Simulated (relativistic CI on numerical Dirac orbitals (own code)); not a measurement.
**Line list: Electric-dipole lines, Db24+**

Computed by Dirac-Coulomb-Breit CI, separate exchange-only KLI orbitals for each configuration, a model potential for QED, unscaled Slater integrals (own radial code, finite nucleus).

CI space (outside the closed core [Xe] 4f14): 5d¹⁰5f6s², 5d¹⁰5f²6s, 5d¹⁰5f6s6p, 5d¹⁰6s²6p, 5d¹⁰5f6s6d, 5d¹⁰6s²5g, 5d¹⁰6s6p², 5d⁹5f²6s², 5d¹⁰5f²6d, 5d¹⁰5f6s6f, 5d¹⁰5f²5g, 5d¹⁰5f³, 5d⁹5f⁴. Double excitations out of closed p, d and f shells are left out; levels of such configurations are missing from the list, as are those of other unlisted configurations, and high levels can miss mixing partners.

```
λ vac (nm)                   Lower                     Upper   A (s⁻¹)  E lower (cm⁻¹)  E upper (cm⁻¹)
    8.2132   5d¹⁰5f²6s ²I11/2 [29]   5d¹⁰5f6s6d ²G°9/2 [186]  3.33e+11          121702         1339259
    8.2133    5d¹⁰5f²6s ²H9/2 [11]   5d¹⁰5f6s6d ²G°7/2 [138]  1.85e+11           72249         1289791
    8.2336    5d¹⁰5f²6s ⁴F9/2 [23]   5d¹⁰5f6s6d ²F°7/2 [170]  1.77e+11          108823         1323363
    8.2369    5d¹⁰5f²6s ⁴H11/2 [7]   5d¹⁰5f6s6d ⁴G°9/2 [124]  1.51e+11           58951         1272998
    8.2635     5d¹⁰5f²6s ⁴H9/2 [8]   5d¹⁰5f6s6d ⁴G°7/2 [123]  1.90e+11           62848         1272993
    8.2645   5d¹⁰5f²6s ²I11/2 [19]   5d¹⁰5f6s6d ²H°9/2 [148]  2.48e+11           93988         1303986
    8.2808   5d¹⁰5f²6s ²I13/2 [26]  5d¹⁰5f6s6d ²H°11/2 [169]  3.50e+11          114628         1322236
    8.2922   5d¹⁰5f²6s ⁴H13/2 [15]  5d¹⁰5f6s6d ⁴G°11/2 [136]  2.65e+11           81606         1287553
    8.3189    5d¹⁰5f²6s ⁴F9/2 [23]   5d¹⁰5f6s6d ⁴F°9/2 [157]  1.39e+11          108823         1310902
    8.3394    5d¹⁰5f³ ⁴I°11/2 [20]     5d¹⁰5f²6d ⁴H9/2 [145]  1.65e+11           98758         1297890
    8.3681    5d¹⁰5f³ ²K°13/2 [41]    5d¹⁰5f²6d ⁴H11/2 [190]  2.83e+11          147072         1342085
    8.4080     5d¹⁰5f²6s ⁴H9/2 [3]   5d¹⁰5f6s6d ⁴H°9/2 [104]  8.36e+10           26503         1215852
    8.4136     5d¹⁰5f²6s ⁴H9/2 [3]   5d¹⁰5f6s6d ⁴G°7/2 [103]  3.01e+11           26503         1215055
    8.4137    5d¹⁰5f³ ⁴I°13/2 [27]    5d¹⁰5f²6d ²I11/2 [154]  2.45e+11          118666         1307200
    8.4349     5d¹⁰5f²6s ⁴H7/2 [2]   5d¹⁰5f6s6d ⁴H°7/2 [100]  8.76e+10           18234         1203780
    8.4352     5d¹⁰5f²6s ⁴H7/2 [2]    5d¹⁰5f6s6d ⁴G°5/2 [99]  2.85e+11           18234         1203742
    8.4370    5d¹⁰5f²6s ⁴H11/2 [7]   5d¹⁰5f6s6d ⁴G°9/2 [111]  1.17e+11           58951         1244202
    8.4452    5d¹⁰5f³ ²K°15/2 [33]    5d¹⁰5f²6d ²K13/2 [163]  2.41e+11          131921         1316025
    8.4649     5d¹⁰5f²6s ⁴H9/2 [8]   5d¹⁰5f6s6d ⁴G°9/2 [111]  8.25e+10           62848         1244202
    8.4762     5d¹⁰5f²6s ⁴F7/2 [9]   5d¹⁰5f6s6d ⁴F°7/2 [112]  1.15e+11           64673         1244444
    8.5029     5d¹⁰5f³ ⁴I°9/2 [10]     5d¹⁰5f²6d ⁴H7/2 [110]  2.67e+11           65504         1241580
    8.5091    5d¹⁰5f³ ⁴I°11/2 [20]     5d¹⁰5f²6d ⁴H9/2 [125]  1.52e+11           98758         1273975
    8.5194     5d¹⁰5f²6s ⁴F5/2 [5]   5d¹⁰5f6s6d ⁴F°5/2 [102]  1.79e+11           39544         1213337
    8.5299     5d¹⁰5f²6s ⁴F3/2 [4]   5d¹⁰5f6s6d ⁴F°3/2 [101]  1.98e+11           33033         1205379
    8.5728     5d¹⁰5f³ ⁴I°9/2 [10]     5d¹⁰5f²6d ⁴I9/2 [107]  1.67e+11           65504         1231985
    10.787   5d¹⁰5f6s6p ⁴G5/2 [69]   5d¹⁰5f6s6d ⁴H°7/2 [100]  3.78e+11          276748         1203780
    10.852   5d¹⁰5f6s6p ⁴D7/2 [73]   5d¹⁰5f6s6d ⁴F°7/2 [112]  2.98e+11          322929         1244444
    10.918   5d¹⁰5f6s6p ⁴G7/2 [70]   5d¹⁰5f6s6d ⁴H°9/2 [104]  4.11e+11          299928         1215852
    10.947   5d¹⁰5f6s6p ²G9/2 [74]  5d¹⁰5f6s6d ⁴H°11/2 [117]  3.85e+11          345709         1259211
    10.949   5d¹⁰5f6s6p ²G7/2 [76]   5d¹⁰5f6s6d ²H°9/2 [120]  3.26e+11          352995         1266293
    11.130   5d¹⁰5f6s6p ²G9/2 [74]   5d¹⁰5f6s6d ⁴G°9/2 [111]  2.47e+11          345709         1244202
    13.046    5d¹⁰5f6s² ²F°5/2 [1]     5d¹⁰5f6s6p ²D3/2 [91]  5.11e+10               0          766491
    13.312    5d¹⁰5f6s² ²F°5/2 [1]     5d¹⁰5f6s6p ²F5/2 [90]  4.44e+10               0          751221
    13.313    5d¹⁰5f6s² ²F°7/2 [6]     5d¹⁰5f6s6p ²D5/2 [94]  2.34e+11           41023          792156
    13.356    5d¹⁰5f6s² ²F°5/2 [1]     5d¹⁰5f6s6p ²D3/2 [89]  1.87e+11               0          748720
    13.422    5d¹⁰5f6s² ²F°5/2 [1]     5d¹⁰5f6s6p ²G7/2 [88]  2.17e+11               0          745068
    13.431    5d¹⁰5f6s² ²F°7/2 [6]     5d¹⁰5f6s6p ²G9/2 [93]  2.25e+11           41023          785555
    13.588    5d¹⁰5f6s² ²F°7/2 [6]     5d¹⁰5f6s6p ²F7/2 [92]  2.15e+11           41023          776979
    13.683    5d¹⁰5f6s² ²F°5/2 [1]     5d¹⁰5f6s6p ²F5/2 [84]  1.70e+11               0          730835
    17.146   5d¹⁰5f6s6p ²G9/2 [87]  5d¹⁰5f6s6d ²H°11/2 [169]  1.48e+11          738997         1322236
    17.155   5d¹⁰5f6s6p ⁴G9/2 [82]  5d¹⁰5f6s6d ⁴G°11/2 [136]  1.61e+11          704632         1287553
    17.177   5d¹⁰5f6s6p ⁴F7/2 [79]   5d¹⁰5f6s6d ⁴G°9/2 [124]  1.29e+11          690817         1272998
    17.268  5d¹⁰5f6s6p ⁴G11/2 [85]  5d¹⁰5f6s6d ⁴H°13/2 [162]  1.76e+11          736655         1315755
    17.892   5d¹⁰5f6s6p ²G7/2 [88]   5d¹⁰5f6s6d ²H°9/2 [148]  1.37e+11          745068         1303986
    17.950   5d¹⁰5f6s6p ²G9/2 [93]  5d¹⁰5f6s6d ²H°11/2 [192]  1.47e+11          785555         1342645
```

Terms are leading LS components. Brackets give the number of a level in order of energy, since labels repeat. The list gives strong lines, with weight on those to low levels, without lines whose two gauges differ by over a factor of 2.5, among the lowest 200 of 1542 levels, so that lines to higher ones, which can be the strongest, are missing. Levels whose partners in the same complex of configurations lie outside the list can be far off, and so can their lines. Rates are taken at the computed energies, electric ones in the length gauge.

At this charge transitions that keep the count of f electrons are usually good to a few per cent. Terms inside the open d or f shell come out 10 to 20 % too wide with unscaled integrals. Levels that differ in their count of f electrons can be misplaced by several ten thousand cm⁻¹, since the correlation energy of f electrons is missing or only estimated; rates across such gaps can be off by orders of magnitude.

LS names give the leading component of a level, which can be under half, so a name can repeat, a term be missing and a line seem to break the LS rules.

Time and hardware: the calculation behind this needed 2.9 s on one thread of Arm Neoverse N1. The host was shared, so the time is rough.
